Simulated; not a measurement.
`CC[O][InH2]` + `N[SiH](F)Br` → `CN[SiH](F)Br` + `C[O][InH2]`  (substitution at a C–C bond)

Calculated with an electronic-structure code (gas phase, PBE0-D4/def2-TZVP geometries, no zero-point term in ΔE). CCSD(T)/CBS is the MP2 limit (def2-TZVPP, def2-QZVPP) plus CCSD(T) − MP2 in def2-TZVPP, frozen cores. def2 core potentials past Kr. For Br, In outer-core shells are correlated without core-valence functions, which leaves a few kJ/mol of doubt a bond. Scalar relativity is left out up to krypton. One conformer a species, not always the lowest.

| level | ΔE (kJ/mol) |
| --- | --- |
| CCSD/def2-TZVPP | 46.4 |
| HF/CBS(def2) | 42.4 |

Task: What does CCSD(T)/CBS give? (An estimate is asked.)

Result: The calculation gave: +49.0 kJ/mol. The listed levels differ from it by -2.6, -6.6 kJ/mol.

Largest T1 diagnostic among the species: 0.017.

In def2-TZVPP, CCSD(T) changes the Hartree–Fock value by +4.3 kJ/mol (the triples alone add +0.5 kJ/mol) and MP2 changes it by +6.2 kJ/mol.

CCSD(T)/CBS has its own doubt, a few kJ/mol and more with outer-core shells, so smaller differences from it don't rank the levels.

Wall times of runs on species here (7 to 11 atoms): PBE0-D4/def2-TZVPP single point (4 runs), 1.4 to 4.4 s each; PBE0-D4/def2-TZVP vibrational analysis (3 runs), 48 s to 5.3 min each. They ran on 2 to 4 threads of various AMD EPYC and Arm Neoverse processors (where recorded). Some hosts were shared, so the times are rough. The program was a development build.
